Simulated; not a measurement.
Reactions of CH$_{5}$ClGe, SMILES `Cl[CH2][GeH3]`.

Program: an electronic-structure code. Geometries: PBE0-D4/def2-TZVP. ΔE: electronic, gas phase. CBS: MP2 limit from def2 TZ/QZ plus the TZ coupled-cluster correction, frozen cores. This one scheme is used for every species, atoms too. Functionals use def2-TZVPP. No spin–orbit coupling; open shells (•) take unrestricted orbitals. Spin–orbit coupling would lower the free atoms: a little for Cl. For Ge outer-core shells are correlated without core-valence functions, so the limit isn't a true one: a few kJ/mol of doubt a bond, and 10 to 20 or more in all where bonds break to atoms. Scalar relativity is left out up to krypton. One conformer a species, not always the lowest.

```json
{"reaction": "`Cl[CH2][GeH3]` → `[CH2][GeH3]`• + Cl•", "ωB97X-V (kJ/mol)": "355", "HF/CBS(def2) (kJ/mol)": "205", "ωB97M-V (kJ/mol)": "359", "CCSD(T)/CBS(def2) (kJ/mol)": "357"}
{"reaction": "`Cl[CH2][GeH3]` + CH₃NH₂ → `CN[CH2][GeH3]` + HCl", "ωB97X-V (kJ/mol)": "1", "HF/CBS(def2) (kJ/mol)": "7", "ωB97M-V (kJ/mol)": "1", "CCSD(T)/CBS(def2) (kJ/mol)": "1"}
{"reaction": "`Cl[CH2][GeH3]` + `CBS` → `CB[S][GeH3]` + `CCl`", "ωB97X-V (kJ/mol)": "-62", "HF/CBS(def2) (kJ/mol)": "-69", "ωB97M-V (kJ/mol)": "-62", "CCSD(T)/CBS(def2) (kJ/mol)": "-61"}
{"reaction": "`Cl[CH2][GeH3]` → `[CH2]` (triplet) + `[Cl][GeH3]`", "ωB97X-V (kJ/mol)": "327", "HF/CBS(def2) (kJ/mol)": "155", "ωB97M-V (kJ/mol)": "319", "CCSD(T)/CBS(def2) (kJ/mol)": "322"}
```

Largest T1 diagnostic: 0.013, for `CBS`.

Wall times of runs on species here (2 to 13 atoms): PBE0-D4/def2-TZVPP single point (10 runs), 0.2 to 4.1 s each on 2 to 4 threads; PBE0-D4/def2-TZVP vibrational analysis (8 runs), 1.5 to 99 s each on 2 threads. They ran on various AMD EPYC, Arm Neoverse and Intel Xeon processors (where recorded). Some hosts were shared, and the program was a development build.
